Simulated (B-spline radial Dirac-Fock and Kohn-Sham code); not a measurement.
Level of theory: Dirac-Fock orbitals of the configuration average with a finite nucleus; a radial atomic solver.

Question: This computed X-ray form factor belongs to an atom or ion in its tabulated ground configuration. Which?

```
sin θ/λ (Å⁻¹)      f₀
          0.1  23.955
         0.25  23.721
          0.6  22.451
          0.7  21.927
          0.8  21.343
            1  20.032
          1.8  14.095
          3.5   6.575
            5   4.713
```

Answer: Ta⁴⁹⁺, with 24 electrons in [Ar] 3d6. f₀ tends to the number of electrons as s goes to zero, which the first rows give only roughly, and the rate of fall reflects the nuclear charge, 73.

Question: This computed X-ray form factor belongs to an atom or ion in its tabulated ground configuration. Which?

```
sin θ/λ (Å⁻¹)     f₀
         0.19  6.961
         0.38  6.844
         0.47  6.764
         1.19  5.670
          1.5  5.058
         1.89  4.282
            3  2.556
         3.77  1.898
         7.54  0.990
```

Answer: Rb³⁰⁺, with 7 electrons in [He] 2s2 2p3. f₀ tends to the number of electrons as s goes to zero, which the first rows give only roughly, and the rate of fall reflects the nuclear charge, 37.

Question: This computed X-ray form factor belongs to an atom or ion in its tabulated ground configuration. Which?

```csv
sin θ/λ (Å⁻¹),f₀
0.05,29.991
0.1,29.966
0.2,29.863
0.45,29.319
0.7,28.398
1.2,25.695
3,14.267
5,7.404
6,5.963
```

Answer: No⁷²⁺, with 30 electrons in [Ar] 3d10 4s2. f₀ tends to the number of electrons as s goes to zero, which the first rows give only roughly, and the rate of fall reflects the nuclear charge, 102.
